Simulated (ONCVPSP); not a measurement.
# Pseudopotential generation for Hf: ONCV, BLYP, scalar-relativistic.

```
Element                 : hafnium
Generator               : ONCVPSP 4.0.1
Type                    : optimised norm-conserving Vanderbilt (ONCV)
Functional              : BLYP
Relativity              : scalar-relativistic
Frozen core             : [Kr] 4d10 4f14
Valence charge          : 12
Reference configuration : 5s2 5p6 5d2 6s2
Partial waves           : 5s+6s: rc 1.70 bohr, ncon 4, nbas 8, qcut 7.2 1/bohr, 3 projectors, debl 3.6 Ha; 5p: rc 2.25 bohr, ncon 4, nbas 7, qcut 6.4 1/bohr, 1 projector; 5d: rc 2.50 bohr, ncon 4, nbas 8, qcut 6.7 1/bohr, 1 projector; f scattering state at 0.06 Ha: rc 2.25 bohr, ncon 4, nbas 8, qcut 4.4 1/bohr, 1 projector
Local potential         : polynomial inside 1.05 bohr (lpopt 5, dvloc0 0 Ha)
Core correction         : Teter function, fcfact 2.75, rcfact 1.15
```

All-electron outer shells of the reference configuration (BLYP, scalar-relativistic, ld1.x):

| shell | level (eV) | outermost node (bohr) | outermost maximum (bohr) |
| --- | --- | --- | --- |
| 5s | -66.81 | 0.55 | 1.01 |
| 5p | -35.36 | 0.60 | 1.16 |
| 4f | -16.58 | – | 0.45 |
| 6s | -4.98 | 1.37 | 2.89 |
| 5d | -2.56 | 0.67 | 1.71 |

(1) Does the generator finish with these settings?

## Answers

(1) No. ONCVPSP 4.0.1 stopped with "sratom123: lschfb convergence ERROR n,l,iter= 4 3 5": the all-electron bound-state solver failed for one shell.

Time and hardware: the ONCVPSP run behind this lasted 0.07 s of wall time on one thread (processor not recorded).
